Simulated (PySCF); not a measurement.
Compound: C6H9F3P (charge +1).
InChI=1S/C6H8F3P/c1-3-10(4-2)6(9)5(7)8/h3H,1,4H2,2H3/p+1/t10-/m0/s1

Torsions of this conformer, `[CH2:1]=[CH:2][P@@H+:3]([CH2:4][CH3:5])[C:6]([F:7])=[C:8]([F:9])[F:10]`: C1–C2–P3–C4 122°, C2–P3–C4–C5 -58°, C2–P3–C6–F7 -113°.

The closed-shell ground state was solved at several levels (PySCF, density fitting, gas phase, non-relativistic). The structure is a single PBE0-D3(BJ)/def2-SVP conformer in the gas phase; no vibrational or solvent corrections.

| level | basis functions | total energy (Eh) | HOMO (eV) | LUMO (eV) | gap (eV) |
| --- | --- | --- | --- | --- | --- |
| CAM-B3LYP/def2-SVPD | 285 | -873.9432 | -13.57 | -4.66 | 8.91 |
| KT2/pcSseg-1 | 222 | -885.3640 | -10.86 | -6.82 | 4.04 |

What might PBE0/pcSseg-1 (222 basis functions) give for the same quantities?

Total energy -873.8523 Eh, HOMO -12.15 eV, LUMO -5.86 eV, gap 6.29 eV.

Over all these levels, which gives the widest orbital gap and which the narrowest?

CAM-B3LYP/def2-SVPD (range-separated hybrid) has the widest, 8.91 eV, and KT2/pcSseg-1 (GGA) the narrowest, 4.04 eV. Functional and basis both differ between the two, so the spread mixes both effects.

Wall times with 19 atoms in the input: PBE0/pcSseg-1 NMR shielding, 51 s; KT2/pcSseg-1 NMR shielding, 62 s; TDDFT CAM-B3LYP/def2-SVPD, 11 min. They ran on one thread of Arm Neoverse V1. Each time covers all that its run computed. The hosts were shared with other jobs.
